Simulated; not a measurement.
A made-up structure of C2H4BCl, singlet:

```tsv
atom	x (Å)	y (Å)	z (Å)
B1	0.1268	1.0809	-1.2504
C2	-0.1764	0.0724	-0.3566
C3	0.2232	-0.4712	0.9559
Cl4	-1.5037	-0.7623	-1.2050
H5	0.3390	1.9155	-2.0471
H6	1.0399	0.1227	1.3715
H7	0.7466	-0.4477	-0.3921
H8	-0.6113	-0.4502	1.6635
```

It is relaxed with PBE-D4/def2-SVP and then PBE0-D4/def2-TZVP. Atoms count as bonded within 1.22 times the sum of their covalent radii (H–H: 0.88 Å). The end point is not checked to be a true minimum.

**Question.** Does its bonding change? (Judge from chemistry; the calculation decides.)

**Answer.** By the calculation: Yes. Formed: B1–Cl4, C2–H5, C3–H7; broken: B1–H5, C2–Cl4, C2–H7.

Where it ends: The first stage lowers the energy by 4.17 eV in 27 steps. It ends as C₂H₄BCl ([CH3][CH][B][Cl]):
```
atom    x (Å)    y (Å)    z (Å)
  B1  -0.8718   0.2669  -1.4280
  C2   0.2133   0.4511  -0.5947
  C3   0.4533  -0.0945   0.7843
 Cl4  -2.1783   0.0636  -2.4690
  H5   1.0000   1.0842  -1.0082
  H6   0.5825   0.7124   1.5123
  H7   1.3598  -0.7069   0.8154
  H8  -0.3746  -0.7165   1.1276
```

Labels in which every atom is bracketed show which atoms are joined, not bond orders.

For scale, one of the runs: PBE0-D4/def2-TZVP relaxation, 154 basis functions, launched by `dft run in.yaml --threads 2 --pin off --events-out ev --progress --plain --max-ram 4352MiB`. The run took about 42 s on 2 CPU threads of an AMD EPYC 9R45 (shared host).
